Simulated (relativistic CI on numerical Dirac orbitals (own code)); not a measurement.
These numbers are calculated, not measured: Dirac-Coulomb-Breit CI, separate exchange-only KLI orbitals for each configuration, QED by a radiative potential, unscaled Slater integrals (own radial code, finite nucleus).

The strongest absorption lines from the ground level of an ion, among the configurations computed and to levels below about 1530 eV (vacuum wavelength in Å, gf): 8.8149 (0.77), 8.8159 (1.6), 8.8414 (0.81), 22.542 (4.6), 22.873 (5), 22.876 (6.9), 28.763 (1.5), 28.773 (1.1).

**Question.** Which ion is it?
A. Hs⁶³⁺
B. Lr⁵⁸⁺
C. Og⁷³⁺
D. Hs⁶¹⁺

**Answer.** A. Hs⁶³⁺ has 45 electrons and the ground level 4s²4p⁶4d⁹ ²D5/2; the strongest line goes to 4s²4p⁶4d⁸4f ²F°7/2. The pattern of lines fixes the number of electrons, and along that sequence the line energies rise steadily with the charge (about as its square where n changes within one kind of shell, about linearly where n is kept but much faster in heavy ions where fine structure, which grows about as Z⁴, sets the gap, and irregularly where shells cross), which fixes Z. Configurations outside the model, such as inner-shell arrays, can give stronger lines. At this charge energies of transitions that change n are usually good to better than 1 %, and those within a shell (Δn = 0) to a few per cent.

LS names give the leading component of a level, which can be under half, so a name can repeat, a term be missing and a line seem to break the LS rules.

The calculation behind this took 2.2 s of wall time on one thread of AMD EPYC 7R43 (Zen 3). The host was shared with other jobs, which can slow a run.
